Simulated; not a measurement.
Pu2+, configuration [Xe] 4f14 5d10 5f7 6s1 6p6 (not the ground configuration). Calculated with a radial shooting solver on a logarithmic mesh with Libxc functionals: Dirac Kohn-Sham, OLYP, spin-unpolarised, spherical densities, finite nucleus; open shells fill j = l - 1/2 first; Fermi nuclear charge, rms radius 5.8948 fm.

Normalised radial functions P(r) = r R(r) (large component), r in bohr:

r,5f5/2,7s1/2
0.001613,0.0000,0.0335
0.002606,0.0000,0.0419
0.004179,0.0000,0.0476
0.006699,0.0000,0.0451
0.01074,0.0002,0.0260
0.01736,0.0011,-0.0160
0.02783,0.0052,-0.0629
0.04461,0.0225,-0.0585
0.07209,0.0836,0.0415
0.1156,0.2316,0.0944
0.1853,0.4218,-0.0738
0.2971,0.3583,-0.0882
0.4801,-0.2132,0.1910
0.7697,-0.8141,-0.0556
1.234,-0.8452,-0.2955
1.994,-0.4982,0.2359
3.197,-0.1860,0.6197
5.125,-0.0409,0.3482
8.217,-0.0028,0.0414

5f5/2: eigenvalue -15.455 eV, 1 radial node at r = 0.416 bohr, <r> = 1.38 bohr, 90 % of the charge inside 2.25 bohr. 7s1/2 (empty): eigenvalue -14.772 eV, 6 radial nodes at r = 0.0148, 0.0612, 0.157, 0.344, 0.729, 1.69 bohr, <r> = 3.60 bohr, 90 % of the charge inside 5.11 bohr.

Timing: the run behind this took 0.21 s of wall time on one thread of Arm Neoverse V2. The host was shared, so the time is rough.
